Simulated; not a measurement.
Cf, 98 electrons, occupied as [Rn] 5f10 7s2.

Calculated with a radial shooting solver on a logarithmic mesh with Libxc functionals: scalar-relativistic Kohn-Sham, AM05, spin-polarised, spherical densities, point nucleus; open shells are filled with parallel spins first (spin-orbit coupling, left out, can overturn this in heavy ions).

Energy parts (eV):
total: -896090.61
kinetic: 1088160.52
electron-nucleus: -2300726.25
Hartree: 330502.19
exchange-correlation: -14027.07

Orbitals (lengths in bohr, moments of r in powers of bohr):
orbital  occ.  eigenvalue (eV)   <1/r>
1s down     1        -135743.3   138.9
1s up       1        -135743.3   138.9
2s up       1        -26014.88   32.73
2s down     1        -26014.85   32.73
2p up       3        -21059.92   26.20
2p down     3        -21059.89   26.20
3s up       1        -6697.888   11.97
3s down     1        -6697.393   11.97
3p up       3        -5344.413   10.16
3p down     3        -5343.891   10.16
3d up       5        -4291.849   9.353
3d down     5        -4291.427   9.354
4s up       1        -1766.595   5.242
4s down     1        -1766.236   5.242
4p up       3        -1326.163   4.518
4p down     3        -1325.836   4.518
4d up       5        -925.7299   4.079
4d down     5        -925.3667   4.079
4f up       7        -515.3638   3.741
4f down     7        -514.8464   3.741
5s up       1        -403.0689   2.415
5s down     1        -401.5152   2.419
5p up       3        -262.7847   2.055
5p down     3        -260.8492   2.059
5d up       5        -127.2650   1.721
5d down     5        -125.0205   1.724
6s up       1         -57.3262   1.023
6s down     1         -55.2555   1.016
6p up       3         -24.8502  0.7846
6p down     3         -23.3862  0.7731
5f up       7          -5.0157   1.140
7s up       1          -4.0170  0.3213
7s down     1          -3.8440  0.3136
5f down     3          -2.8818   1.120
6d up       0          -0.8731  0.3631
6d down     0          -0.5811  0.3283

The highest occupied level is 5f down at -2.882 eV. Summed over all electrons, <r^2> = 90.64 bohr^2, which gives a Langevin (diamagnetic) susceptibility term of -71.8 x 10^-6 cm^3/mol. Spin moment in Bohr magnetons: 4. The density falls to 0.001 e/bohr^3 at r = 5.07 bohr.

Run time: the calculation behind this took 0.57 s on one thread (processor not recorded).
